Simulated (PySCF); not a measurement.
In(H)3(AsH3) (AsH₆In), SMILES [AsH3].[InH3] (of its parts, which are bonded in the computed structure), neutral, multiplicity 1. Atoms are numbered in the order given.

```xyz
8

In     0.0000     0.0000     1.2119
H      1.5034    -0.8680     1.3391
H      0.0000     1.7359     1.3391
H     -1.5034    -0.8680     1.3391
As     0.0000     0.0000    -1.6952
H      1.1276     0.6510    -2.4871
H     -1.1276     0.6510    -2.4871
H      0.0000    -1.3020    -2.4871
```

Geometry optimised at PBE-D3(BJ)/def2-TZVP. The def2 effective core potentials stand for the cores of In; spin–orbit coupling is left out.

These are r2SCAN/def2-TZVPD (PySCF) values and carry that method's errors.

Mulliken values depend strongly on the basis, most of all with diffuse functions as here. ESP charges are fitted to the potential on shells at 1.4 to 2.0 van der Waals radii. Atomic charges (e):

```tsv
atom	Mulliken	ESP fit
In1	0.52	?
H2	-0.22	?
H3	-0.22	?
H4	-0.22	?
As5	-0.53	?
H6	0.22	?
H7	0.22	?
H8	0.22	?
```

**Question.** Complete the blanks. (The exact figures need the calculation; the answer reports its results.)

**Answer.** 
- In1, ESP fit: 0.51
- H2, ESP fit: -0.23
- H3, ESP fit: -0.23
- H4, ESP fit: -0.23
- As5, ESP fit: 0.02
- H6, ESP fit: 0.05
- H7, ESP fit: 0.05
- H8, ESP fit: 0.05
